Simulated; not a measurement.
C₂H₄ClSn, SMILES `C=[CH][SnH][Cl]` radical at its PBE0-D4/def2-TZVP geometry, where that method's forces vanish. Total charge 0; spin multiplicity 2. Sn: def2 effective core potential.

```xyz
8

C    -0.7472    0.9700    0.6345
C    -0.6119   -0.3388    0.4594
Sn    1.1635   -1.1889   -0.3589
Cl    2.3602    0.6732   -1.1557
H    -1.6555    1.3945    1.0563
H     0.0306    1.6743    0.3535
H    -1.4024   -1.0201    0.7658
H     0.8627   -2.1642   -1.7549
```

(1) What forces (eV/Å) does r2SCAN-D4/def2-TZVPP give on these atoms? (An estimate is asked.)

Results:

(1) Computed: 
```
C1  -0.010  0.200  0.033
C2  -0.059 -0.133 -0.021
Sn3  0.054 -0.117  0.044
Cl4  0.035  0.069 -0.038
H5   0.001  0.003 -0.007
H6  -0.014 -0.008  0.011
H7   0.005 -0.010  0.008
H8  -0.011 -0.004 -0.030
```

Wall-clock times of runs on this molecule (8 atoms): PBE0-D4/def2-TZVPP single point, 4.7 s; PBE0-D4/def2-TZVP vibrational analysis, 96 s. They ran on 4 threads of Arm Neoverse V2. The hosts were shared, so the times are rough. The program was a development build.
